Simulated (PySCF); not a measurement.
Some computed properties have been withheld. Give your best values.

C₇H₄ClNO.
Geometry (GFN2-xTB, Å), atoms numbered from 1 in this order:
```xyz
14
C7H4ClNO angstrom
Cl    -0.756    3.305    0.106
C     -0.833    1.595   -0.029
N     -2.003    1.055   -0.265
C     -2.114   -0.268   -0.378
C     -1.062   -1.151   -0.262
C      0.195   -0.595   -0.010
C      1.521   -1.085    0.179
C      2.292    0.010    0.386
O      1.586    1.158    0.348
C      0.307    0.808    0.108
H     -3.118   -0.615   -0.573
H     -1.200   -2.215   -0.361
H      1.840   -2.107    0.161
H      3.345    0.103    0.570
```

```json
{"property": "point group of the GFN2-xTB geometry", "level": "GFN2-xTB", "value": "?"}
{"property": "rotational constants A, B, C of the GFN2-xTB geometry", "level": "GFN2-xTB", "value": "1.896, 1.174, 0.725 GHz"}
{"property": "dipole moment", "level": "wB97X-D/def2-SVPD", "value": "?"}
{"property": "HOMO energy", "level": "wB97X-D/def2-SVPD", "value": "?"}
{"property": "LUMO energy", "level": "wB97X-D/def2-SVPD", "value": "?"}
{"property": "lowest singlet excitation", "level": "TDDFT wB97X-D/def2-SVPD", "value": "?"}
{"property": "strongest line among the 8 lowest singlet transitions", "level": "TDDFT wB97X-D/def2-SVPD", "value": "?"}
{"property": "lowest triplet excitation (Tamm–Dancoff)", "level": "TDA wB97X-D/def2-SVPD", "value": "?"}
{"property": "static isotropic polarisability", "level": "wB97X-D/def2-SVPD", "value": "101.0 au"}
{"property": "electronic spatial extent ⟨r²⟩ about the centre of nuclear charge", "level": "wB97X-D/def2-SVPD", "value": "1454 bohr²"}
```

The electronic properties come from PySCF, for the isolated species, density fitting.

What is the LUMO energy?

0.24 eV.

What is the dipole moment?

4.25 D.

The strongest line among the 8 lowest singlet transitions?

S5 at 6.40 eV (194 nm, f = 0.509).

The lowest triplet excitation (Tamm–Dancoff)?

3.82 eV.

The point group of the GFN2-xTB geometry?

Cs.

The HOMO energy?

-8.96 eV.

What is the lowest singlet excitation?

5.13 eV (242 nm, f = 0.091).

With B = h/(8π²I), that is 505.379 GHz u Å² over I, the principal moments of inertia are 266.6, 430.4 and 697.0 u Å² (most abundant isotopes). The vertical singlet–triplet gap S1 − T1 is 1.31 eV (TDDFT singlet less Tamm–Dancoff triplet; S1: HOMO→LUMO, weight 0.62; T1: HOMO→LUMO, weight 0.70). A dipole of 4.25 D is allowed in Cs, and pure rotational transitions are dipole-allowed.

The TDDFT wB97X-D/def2-SVPD run behind this (14 atoms in its input) took 2 min of wall time on one thread (processor not recorded).
